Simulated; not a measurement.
Values are calculated unless marked as measured or tabulated.
Effect of the nuclear size on the seaborgium ion Sg+, [Rn] 5f14 6d3 7s2. Level of theory: Dirac Kohn-Sham, relativistic LDA (MacDonald-Vosko exchange, VWN5 correlation), spin-unpolarised, spherical densities, finite nucleus; open shells fill j = l - 1/2 first; Fermi nuclear charge, rms radius 5.97 fm (a radial shooting solver on a logarithmic mesh with Libxc functionals). The rms radius is varied about that value; shifts are against it.

rms radius (fm)  total energy shift (eV)  density at nucleus (e/bohr^3)  1s1/2 shift (meV)  2s1/2 shift (meV)  6s1/2 shift (meV)  6p1/2 shift (meV)  7s1/2 shift (meV)  6d3/2 shift (meV)  7p1/2 (empty) shift (meV)
4.9344                              -462                      2.339e+07            -169000             -33300               -135              -7.22              -13.3               7.86                       1.96
5.6563                              -141                      2.097e+07             -51400             -10200              -41.0              -2.22              -4.03               2.40                      0.597
5.9666                                 0                      2.009e+07              0.000              0.000              0.000              0.000              0.000              0.000                      0.000
6.2649                               137                      1.932e+07              49900               9860               39.8               2.17               3.91              -2.33                     -0.578
6.9809                               471                      1.771e+07             172000              33900                137               7.52               13.4              -8.00                      -1.98

Slopes of the eigenvalues against <r^2> in GHz/fm^2, as finite differences over the two radii next to the reference (eigenvalue slopes, not the field-shift constants of lines): 1s1/2 3380000, 2s1/2 667000, 6s1/2 2690, 6p1/2 146, 7s1/2 265, 6d3/2 -157, 7p1/2 (empty) -39.2.

Timing: 5 timed runs behind this needed 0.23 to 0.29 s of wall time each (median 0.24 s), on one thread (processor not recorded).
